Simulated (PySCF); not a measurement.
Here is a computed PBE0-D3(BJ)/def2-SVP geometry (Å):
```
C 
O   1  1.4178
C   2  1.3148  1  115.02
C   3  1.3040  2  152.05  1  -179.33
F   4  1.3077  3  149.92  2     2.54
C   4  1.4553  3   64.90  2  -178.12
F   6  1.3820  3  118.85  4  -108.01
H   1  1.0964  2  106.69  3  -170.49
H   1  1.1016  2  111.02  3    70.57
H   1  1.1014  2  110.78  3   -51.18
H   6  1.1033  3  123.93  4   110.48
```
Z-matrix in Å and degrees, rows numbered from 1.

Charge 0, singlet.

**Question.** Read off the bonds between heavy atoms and their formal orders.

**Answer.** C1–O2 (single); O2–C3 (single); C3–C4 (double); C4–F5 (single); C4–C6 (single); C6–F7 (single); C3–C6 (single). Hydrogens: H8, H9, H10 on C1; H11 on C6.

**Question.** Which species is it?

**Answer.** `COC1=C(F)[C@@H]1F`, C4H4F2O. Among its features: C=C double bond, ether, C–F bond and cyclopropene ring.

**Question.** What is the point group of this geometry?

**Answer.** C1 (no symmetry element, even within 0.4 Å).

**Question.** Which rings does it hold (smallest set)?

**Answer.** C3–C4–C6 (3 members).

**Question.** Describe the place of each heavy atom.

**Answer.** C1: methoxy carbon; O2: ether oxygen; C3: vinylic carbon bearing oxygen; C4: vinylic C–F carbon; F5: vinyl fluorine; C6: sp3 C–F carbon; F7: alkyl fluorine.

**Question.** What is the arrangement about C1?

**Answer.** It has 4 neighbours (O2, H8, H9, H10) and is tetrahedral (angles from 106.7° to 111.0°).

**Question.** What is the arrangement about C6?

**Answer.** It has 4 neighbours (C4, F7, C3, H11) and has angles from 52.6° to 124.7°.

The PBE0-D3(BJ)/def2-SVP geometry optimisation behind this (11 atoms in its input) took 43 s on one thread of Arm Neoverse V1, with a peak memory of 0.5 GiB. The host was shared with other jobs, which can slow a run.
